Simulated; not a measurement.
Pulling on the Al1–H2 bond in AlH5Si (SMILES [AlH2][SiH3]) (multiplicity 1 held, fragments rigid). Energies count from the point at 1.583 Å.
Geometry at that point (charge 0, multiplicity 1):
```
atom    x (Å)    y (Å)    z (Å)
----  -------  -------  -------
Al     0.0339  -0.6045  -1.1593
H     -1.2881  -0.7373  -2.0206
H      1.3858  -1.1878  -1.7414
Si    -0.0279   0.5276   1.0239
H     -0.0393   2.0039   0.8270
H      1.1451   0.2081   1.8784
H     -1.2539   0.1849   1.7925
```

R- and RO- levels are restricted; in cc, def2 and unpolarised 6-31G sets they are followed outwards from rest. U- levels take the lowest unrestricted solution at each point, which mixes spins at long bonds. Levels need not reach the same state.

Frozen-core correlation.

Run with Gaussian orbitals. Values without a source in brackets are computed.

Q: One of these levels gives 2.871 eV for the energy at R = 5.067 Å. Which?
A. R-MP2/cc-pV(D+d)Z
B. R-HF/cc-pV(D+d)Z
C. U-HF/cc-pV(D+d)Z
D. R-CCSD(T)/cc-pV(D+d)Z

A: C, U-HF/cc-pV(D+d)Z. The others give 6.631 (R-HF/cc-pV(D+d)Z), 4.977 (R-MP2/cc-pV(D+d)Z), 3.163 (R-CCSD(T)/cc-pV(D+d)Z). At this distance restricted CCSD(T) has broken down and falls below U-CCSD(T) in the same basis, so its value is a failure of the method and not the bond's true energy.

Doubts at one or more of the structures used: a restricted determinant that unrestricted orbitals would lower (R-HF/cc-pV(D+d)Z, R-MP2/cc-pV(D+d)Z, R-CCSD(T)/cc-pV(D+d)Z); a spin-contaminated determinant (U-HF/cc-pV(D+d)Z); other coupled-cluster roots lie near (R-CCSD(T)/cc-pV(D+d)Z); T1 above 0.05 (R-CCSD(T)/cc-pV(D+d)Z).
